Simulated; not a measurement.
## Ligand exchange: C2H7BrSi + C3H9Al → C3H10Si + C2H6AlBr

Species: C2H7BrSi `CC[SiH2]Br`, singlet; C3H9Al `C[CH2][AlH][CH3]`, singlet; C3H10Si `CC[SiH2]C`, singlet; C2H6AlBr `C[CH2][AlH][Br]`, singlet. The partners trade Br for CH3: Si–Br and Al–CH3 bonds give way to Si–CH3 and Al–Br.

Shapes, held fixed at every level: PBE0-D4/def2-TZVP. Flexible molecules stand in one conformer, not always the lowest. Programs: an electronic-structure code. The zero-point and thermal change to 298 K, harmonic and unscaled (PBE0-D4/def2-TZVP), is +2.9 kJ/mol.

(1) Estimate ΔH(298 K) of this reaction.

Answers

(1) The highest level, CCSD(T)/def2-TZVPP, gives ΔH(298 K) = -74.8 kJ/mol; the levels span -83.0 to -69.3. The column of differences is taken from that level and isn't an error. No measured value is set beside it here. Relativity is left out for Br. Outer-core shells of Br are correlated, in sets that cover them unevenly.

```tsv
level	kind	ΔH(298 K) (kJ/mol)	less CCSD(T)/def2-TZVPP
HF/def2-SVP	Hartree–Fock	-83.0	-8.2
PBE-D4/def2-TZVPP	GGA	-69.3	+5.5
B3LYP-D4/def2-TZVPP	global hybrid	-72.3	+2.5
wB97X-V/def2-TZVPP	range-separated hybrid	-72.7	+2.1
B2PLYP/def2-TZVPP	double hybrid	-72.5	+2.3
CCSD/def2-TZVPP	coupled cluster or CI	-75.3	-0.5
CCSD(T)/def2-TZVPP	coupled cluster or CI	-74.8	0.0
```

Run times: 28 timed runs behind this (inputs of 10 to 14 atoms) took 1.4 s to 2 min of wall time each (median 3.8 s), on 4 threads of various Intel Xeon processors (where recorded). Some hosts were shared, and the program was a development build.
